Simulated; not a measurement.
No+, configuration [Rn] 5f14 7s1.

All-electron calculation, Dirac Kohn-Sham, PBE, spin-unpolarised, spherical densities, finite nucleus; Fermi nuclear charge, rms radius 5.9 fm (estimated from 0.836 A^(1/3) + 0.57 fm). Program: a radial shooting solver on a logarithmic mesh with Libxc functionals.

Energy parts (eV):
total: -1000275.93
kinetic: 1306415.77
electron-nucleus: -2657928.90
Hartree: 367105.47
exchange-correlation: -15868.27

Orbitals (lengths in bohr, moments of r in powers of bohr; <r^-3> diverges for s and p1/2):
orbital	occ.	eigenvalue (eV)	<r^-3>	<r>
1s1/2	2	-149474.5	-	0.01162
2s1/2	2	-29082.15	-	0.04784
2p1/2	2	-28196.21	-	0.03804
2p3/2	4	-21710.16	51770	0.04974
3s1/2	2	-7575.093	-	0.1253
3p1/2	2	-7157.621	-	0.1169
3p3/2	4	-5623.392	13450	0.1377
3d3/2	4	-4967.336	2419	0.1180
3d5/2	6	-4677.294	1739	0.1240
4s1/2	2	-2042.000	-	0.2700
4p1/2	2	-1845.412	-	0.2666
4p3/2	4	-1425.250	3757	0.3060
4d3/2	4	-1115.685	648.4	0.2991
4d5/2	6	-1041.987	451.6	0.3103
4f5/2	6	-634.0534	118.3	0.2921
4f7/2	8	-613.3392	109.0	0.2974
5s1/2	2	-476.0947	-	0.5464
5p1/2	2	-393.6207	-	0.5612
5p3/2	4	-283.0415	980.9	0.6439
5d3/2	4	-162.5159	146.1	0.7008
5d5/2	6	-146.2969	99.47	0.7289
5f5/2	6	-13.9502	14.13	1.035
5f7/2	8	-11.6151	12.45	1.080
6s1/2	2	-70.2594	-	1.210
6p1/2	2	-45.6219	-	1.348
6p3/2	4	-29.1272	131.6	1.647
7s1/2	1	-9.7837	-	3.419

The highest occupied level is 7s1/2 at -9.784 eV. Summed over all electrons, <r^2> = 65.22 bohr^2, which gives a Langevin (diamagnetic) susceptibility term of -51.7 x 10^-6 cm^3/mol. The density falls to 0.001 e/bohr^3 at r = 4.30 bohr. For comparison, the ionisation energy in NIST's Atomic Spectra Database is 12.93 eV (theoretical). In exact Kohn-Sham theory the highest level is minus the ionisation energy, but local and semilocal functionals leave it too shallow, through self-interaction and a potential that decays too fast; potentials with the right tail come closer.

Beside tabulated values, note that spin-unpolarised runs miss the spin-polarisation part of the exchange energy of open shells.

The run behind this took 0.27 s on one thread (processor not recorded).
